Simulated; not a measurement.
Reactions of H7NSeSi2, SMILES `[SiH3]N[SiH2][SeH]`.

Gas-phase electronic energies from the program, PBE0-D4/def2-TZVP geometries. CBS: MP2 limit from def2 TZ/QZ plus the TZ coupled-cluster correction, frozen cores. This one scheme is used for every species. DFT in def2-TZVPP. For Br, Ga, Se outer-core shells are correlated without core-valence functions, which leaves a few kJ/mol of doubt a bond. Scalar relativity is left out up to krypton. One conformer a species, not always the lowest.

```
                                                                       reaction  HF/CBS(def2) (kJ/mol)  ωB97X-V (kJ/mol)  MP2/CBS(def2) (kJ/mol)  ωB97M-V (kJ/mol)
 `[SiH3]N[SiH2][SeH]` + `[F][GaH][SH]` → `[F][Ga]([SH])[SeH]` + `[SiH3]N[SiH3]`                    -37               -26                     -27               -24
`[SiH3]N[SiH2][SeH]` + `[NH2][AlH][Br]` → `[NH2][AlH][SeH]` + `[SiH3]N[SiH2]Br`                     10                10                      10                10
                     `[SiH3]N[SiH2][SeH]` + CH₃SH → `CS[SiH2][SeH]` + `N[SiH3]`                     17                 5                       1                 5
          `[SiH3]N[SiH2][SeH]` + `C=C=CN=C` → `C=N[SiH2]N[SiH3]` + `C=C=C[SeH]`                     17                24                      24                23
```

Task: Give the CCSD(T)/CBS values in the same order. (Best estimate.)

Result: Computed: -28, 9, 4, 26 kJ/mol.

Largest T1 diagnostic: 0.014, for `[F][GaH][SH]`.

Wall-clock times of runs on species here (5 to 13 atoms): PBE0-D4/def2-TZVPP single point (13 runs), 0.35 to 4.4 s each on 2 to 4 threads; PBE0-D4/def2-TZVP vibrational analysis (11 runs), 7.5 s to 3.5 min each on 2 to 4 threads, plus one NVIDIA H100 GPU for one of the runs. They ran on various AMD EPYC, Arm Neoverse and Intel Xeon processors (where recorded). Some hosts and some GPUs were shared with other jobs. The program was a development build.
